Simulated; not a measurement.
Values are calculated unless marked as measured or tabulated.
Task: All-electron atom: Am LXXXV in [Ne] 3s1. Code: a radial shooting solver on a logarithmic mesh with Libxc functionals. Model: scalar-relativistic Kohn-Sham, LDA (Slater exchange, VWN5 correlation), spin-polarised, spherical densities, finite nucleus; open shells are filled with parallel spins first (spin-orbit coupling, left out, can overturn this in heavy ions); Fermi nuclear charge, rms radius 5.9048 fm. Some entries of the table are withheld. Estimate them.

orbital,occ.,eigenvalue (hartree),<r^2> (bohr^2)
1s up,1,(1),0.0002388
1s down,1,(2),0.0002388
2s up,1,-1176.933,0.003467
2s down,1,-1176.661,0.003465
2p up,3,-1023.183,(3)
2p down,3,-1022.926,(4)
3s up,1,-483.6793,0.01954
3s down,0,-482.1284,0.01953

Result: 
(1) 1s up eigenvalue (hartree): -4927.027
(2) 1s down eigenvalue (hartree): -4926.733
(3) 2p up <r^2> (bohr^2): 0.003116
(4) 2p down <r^2> (bohr^2): 0.003113

Cost: the run behind this took 0.08 s on one thread (processor not recorded).
